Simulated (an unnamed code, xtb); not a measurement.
**Relative energy of two isomers of CH8AlBOSi**

Structure I is `CB[O][AlH][SiH3]`, a singlet and structure II is `[AlH2][O]BC[SiH3]`, a singlet. Both are isolated molecules in the gas phase, relaxed with B3LYP/6-31G*, each in the lowest conformer that the search found.

I (Å):

```xyz
13

C     1.8565    0.2572   -0.2621
Al   -2.1764   -0.0931   -1.0729
B     0.6759   -0.7868   -0.2227
O    -0.5752   -0.4739   -0.6140
Si   -3.6865    0.7588    0.6673
H     2.2975    0.3696    0.7389
H     1.5633    1.2489   -0.6258
H     2.6715   -0.1187   -0.8978
H     0.8732   -1.9121    0.1670
H    -2.5301   -0.3302   -2.6011
H    -3.1301    1.9759    1.3280
H    -5.0220    1.1221    0.1109
H    -3.9102   -0.2573    1.7376
```

II (Å):

| atom | x (Å) | y (Å) | z (Å) |
| --- | --- | --- | --- |
| C | -1.2928 | -1.3630 | 0.2622 |
| Al | -0.0862 | 1.8068 | -2.0798 |
| B | -0.0050 | -0.5800 | -0.1805 |
| O | -0.0708 | 0.4718 | -1.0196 |
| Si | -1.6093 | -2.8571 | -0.8634 |
| H | -0.2349 | 3.2414 | -1.4329 |
| H | 0.0380 | 1.5107 | -3.6271 |
| H | 1.0833 | -0.9326 | 0.2005 |
| H | -2.1922 | -0.7334 | 0.2272 |
| H | -1.1815 | -1.7592 | 1.2802 |
| H | -1.8728 | -2.4162 | -2.2616 |
| H | -2.7917 | -3.6341 | -0.3967 |
| H | -0.4357 | -3.7730 | -0.8831 |

Estimate E(II) − E(I) at the level CCSD(T)/def2-SVP + ΔMP2/def2-TZVPP.

Too close to call at this level: CCSD(T)/def2-SVP + ΔMP2/def2-TZVPP gives E(II) − E(I) = −0.69 kcal/mol.

Level by level:

```csv
level,geometry,E(II) − E(I) (kcal/mol),departure from the last row (kcal/mol),"job, with rough time for the two"
B3LYP/6-31G*,B3LYP/6-31G*,+2.92,+3.61,"optimisation, 4 min"
HF/def2-SVP,B3LYP/6-31G*,−0.75,−0.06,part of the CCSD(T) run
MP2/def2-SVP,B3LYP/6-31G*,−2.00,−1.31,part of the CCSD(T) run
CCSD(T)/def2-SVP,B3LYP/6-31G*,−0.17,+0.52,single point
CCSD(T)/def2-SVP + ΔMP2/def2-TZVPP,B3LYP/6-31G*,−0.69,,"single point, 46 s"
```

As drawn, II has 1 C–Si, 1 Al–H in place of 1 Al–Si, 1 C–H.

The largest departure from CCSD(T)/def2-SVP + ΔMP2/def2-TZVPP is that of B3LYP/6-31G*, 3.61 kcal/mol. Levels run at GFN2-xTB geometries aren't shown. The last row adds to CCSD(T) the change of the MP2 difference between the two basis sets, here −0.52 kcal/mol.

With harmonic frequencies from B3LYP/6-31G* (ideal gas, rigid rotor, one conformer each, 298.15 K, 1 atm): on the last row, ΔE + ΔZPE = −1.96 kcal/mol. A mode under 50 cm⁻¹ makes harmonic enthalpies and free energies unreliable, so none is given.

The correlated steps freeze 13 core orbitals. Codes used: unnamed code; the last row on 2 threads of Intel(R) Xeon(R) Processor @ 2.70GHz on a shared host.
